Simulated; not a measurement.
Problem. Coherent X-ray form factor from a spherical all-electron density. Calculated with a radial shooting solver on a logarithmic mesh with Libxc functionals: Dirac Kohn-Sham, PBE, spin-unpolarised, spherical densities, finite nucleus; Fermi nuclear charge, rms radius of each element as measured or else 0.836 A^(1/3) + 0.57 fm.

| sin(theta)/lambda (1/angstrom) | f0 (electrons) |
|---|---|
| 0.05 | 81.178 |
| 0.1 | 78.888 |
| 0.15 | 75.570 |
| 0.2 | 71.727 |
| 0.25 | 67.761 |
| 0.3 | 63.915 |
| 0.4 | 56.944 |
| 0.5 | 50.998 |
| 0.6 | 45.956 |
| 0.8 | 37.981 |
| 1 | 31.864 |
| 1.25 | 25.822 |
| 1.5 | 21.273 |
| 2 | 15.941 |

The species is in the configuration that NIST lists as its ground one. Which atom or ion scatters so?

Solution. The astatine ion At3+, [Hg] 6p2. Extrapolating in s^2 from the first two rows gives f0(0) = 81.9, near the electron count 82; among species with that count, the fall with angle is slower the higher Z, and the table is that of Z = 85; from so few rows the species is fixed only to a neighbour or two.

The run behind this took 0.21 s on one thread (processor not recorded).
